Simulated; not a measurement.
Charge is removed step by step from the 7s down level of Pa+, starting from [Rn] 5f2 7s(up 1, down 1). Method: scalar-relativistic Kohn-Sham, PBEsol, spin-polarised, spherical densities, finite nucleus; open shells are filled with parallel spins first (spin-orbit coupling, left out, can overturn this in heavy ions); Fermi nuclear charge, rms radius 5.6995 fm; computed with a radial shooting solver on a logarithmic mesh with Libxc functionals.

| removed (e) | E - E(0) (eV) | eigenvalue (eV) | E minus straight line (eV) |
|---|---|---|---|
| 0 | 0.000 | -9.661 | 0.000 |
| 0.25 | 2.572 | -10.920 | -0.472 |
| 0.5 | 5.458 | -12.177 | -0.630 |
| 0.75 | 8.658 | -13.439 | -0.473 |
| 1 | 12.175 | -14.631 | 0.000 |

Removing the whole electron costs 12.175 eV by Delta-SCF, against 9.661 eV from minus the eigenvalue at the starting occupation. Slater's transition state (half an electron removed) gives 12.177 eV. Integrating minus the eigenvalue over the occupation (Janak's theorem) gives 12.173 eV. In this scalar-relativistic scheme the density is built from large components alone, so the theorem holds only approximately. The mean slope of the eigenvalue, de/dn, is 4.97 eV per electron.

Timing: 5 timed runs behind this took 0.25 s of wall time each, on one thread (processor not recorded).
